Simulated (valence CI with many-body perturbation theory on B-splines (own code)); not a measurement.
**Lv⁵⁰⁺: E2, M1, M2 decay**

Level of theory: relativistic CI+MBPT: six valence electrons over a frozen Dirac-Fock core [Kr] 4d10 4f14, radial functions for each j: 9 s, 9 p, 8 d, 6 f, 3 g, 1 h, with the one-electron correlation potential Σ1 (screened to all orders), the two-electron term Σ2, the three-electron term Σ3, Breit, model QED; selected single and double excitations, second order for the rest, scaled by the run's own slope (own B-spline code, finite nucleus).

No measured spectrum was set against this ion. As an estimate, large intervals hold to a few tenths of a per cent, small ones and those within an open d or f shell to about a per cent. The list stops below the first excitations out of the core. The start configuration was taken from a lighter ion of the sequence.

Lines 1 to 11 of 11 in falling wavelength, among levels below 400.66 eV, chosen from the decays that carry over 1 % of a level's rate. Wavelengths and rates use the calculated energies. Electric multipoles are in the length gauge with retardation, E1 and E2 with the static RPA response of the core. M1 uses the relativistic operator with retardation. S is in atomic units (e²a₀⁴ for E2 and M2, e²a₀⁶ for E3), for M1 in squared Bohr magnetons. Weak lines are less certain than strong ones. Lines between different terms over intervals too small for the method are left out, as are lines whose strength nearly cancels.

Levels are named by their leading jj configuration (3d3/2^4 stands for four electrons in 3d with j = 3/2), which in mixed levels can hold well under half, so a name can repeat and another be missing.

```tsv
λ vac (nm)	Upper	Lower	Type	A (s⁻¹)	S (a.u.)
503.6	(5s^2 5p1/2^2 5p3/2 5d3/2) J=0	(5s^2 5p1/2^2 5p3/2 5d3/2) J=2	E2	1.44e-02	4.16e-02
149.4	(5s^2 5p1/2^2 5p3/2^2) J=0	(5s^2 5p1/2^2 5p3/2^2) J=2	E2	6.32e+00	4.19e-02
24.04	(5s^2 5p1/2^2 5p3/2 5d5/2) J=4	(5s^2 5p1/2^2 5p3/2 5d3/2) J=3	M1	8.09e+05	3.75e+00
6.731	(5s^2 5p1/2^2 5p3/2 5d3/2) J=0	(5s^2 5p1/2^2 5p3/2^2) J=2	M2	3.72e-03	4.59e-12
5.228	(5s^2 5p1/2^2 5p3/2 5d5/2) J=4	(5s^2 5p1/2^2 5p3/2^2) J=2	M2	3.85e+04	1.21e-04
3.758	(5s^2 5p1/2 5p3/2^3) J=1	(5s^2 5p1/2^2 5p3/2^2) J=0	M1	9.30e+07	5.49e-01
3.718	(5s^2 5p1/2 5p3/2^3) J=2	(5s^2 5p1/2^2 5p3/2^2) J=0	E2	4.25e+07	1.35e-02
3.666	(5s^2 5p1/2 5p3/2^3) J=1	(5s^2 5p1/2^2 5p3/2^2) J=2	M1	2.48e+08	1.36e+00
3.666	(5s^2 5p1/2 5p3/2^3) J=1	(5s^2 5p1/2^2 5p3/2^2) J=2	E2	1.14e+08	2.03e-02
3.628	(5s^2 5p1/2 5p3/2^3) J=2	(5s^2 5p1/2^2 5p3/2^2) J=2	E2	1.62e+08	4.55e-02
3.628	(5s^2 5p1/2 5p3/2^3) J=2	(5s^2 5p1/2^2 5p3/2^2) J=2	M1	1.50e+08	1.33e+00
```

The run behind this needed 9.1 min on one thread of Intel Xeon at 2.3 GHz. The host was shared with other jobs.
